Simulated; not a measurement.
Ionisation ladder of mercury, from Hg66+ to Hg79+. Each ion is in the ground configuration listed by NIST, and IE = E(next ion) - E(this ion), with E = 0 for the bare nucleus. All-electron calculation, scalar-relativistic Kohn-Sham, BLYP, spin-polarised, spherical densities, finite nucleus; open shells are filled with parallel spins first (spin-orbit coupling, left out, can overturn this in heavy ions); Fermi nuclear charge, rms radius 5.4648 fm. Program: a radial shooting solver on a logarithmic mesh with Libxc functionals.

species,configuration,"IE, Delta-SCF (eV)",-e(HOMO) (eV),HOMO,<r> HOMO (bohr),"IE, NIST (eV)",kind,error (eV)
Hg66+,[Ne] 3s2 3p2,7656.7,7592.5,3p up,0.165,8010,theory,-353.3
Hg67+,[Ne] 3s2 3p1,7790.2,7727.3,3p up,0.164,8160,theory,-369.8
Hg68+,[Ne] 3s2,8495.4,8438.1,3s,0.166,8470,theory,+25.4
Hg69+,[Ne] 3s1,8643.7,8584.9,3s up,0.165,8620,theory,+23.7
Hg70+,[Ne],19133.8,18961.4,2p,0.0621,18550,theory,+583.8
Hg71+,[He] 2s2 2p5,19495.8,19324.5,2p down,0.0617,18910,theory,+585.8
Hg72+,[He] 2s2 2p4,19851.2,19683.6,2p down,0.0614,19310,theory,+541.2
Hg73+,[He] 2s2 2p3,20331,20152,2p up,0.0610,19680,theory,+651.3
Hg74+,[He] 2s2 2p2,20704,20525,2p up,0.0606,22120,theory,-1416.5
Hg75+,[He] 2s2 2p1,21069,20894,2p up,0.0603,22580,theory,-1511.4
Hg76+,[He] 2s2,23232,23094,2s,0.0672,23170,theory,+61.6
Hg77+,[He] 2s1,23603,23462,2s up,0.0670,23544.1,theory,+59.2
Hg78+,[He],94493,93919,1s,0.0165,94124.7,theory,+368.7
Hg79+,1s1,96067,95487,1s up,0.0164,95898.2,theory,+169.0

Reference values: NIST Atomic Spectra Database (exp. = measured, semi-emp. = semi-empirical, theory = theoretical value adopted there). The ionisation energy per charge of the ion left behind rises most, in proportion, at Hg78+ ([He]), from 302.61 to 1196.1 eV. Open shells are spherical and high-spin; term and fine-structure splittings are not resolved. Spin-orbit splitting is averaged out at the scalar-relativistic level.

Cost: 14 timed runs behind this took 0.03 to 0.11 s of wall time each (median 0.08 s), on one thread (processor not recorded).
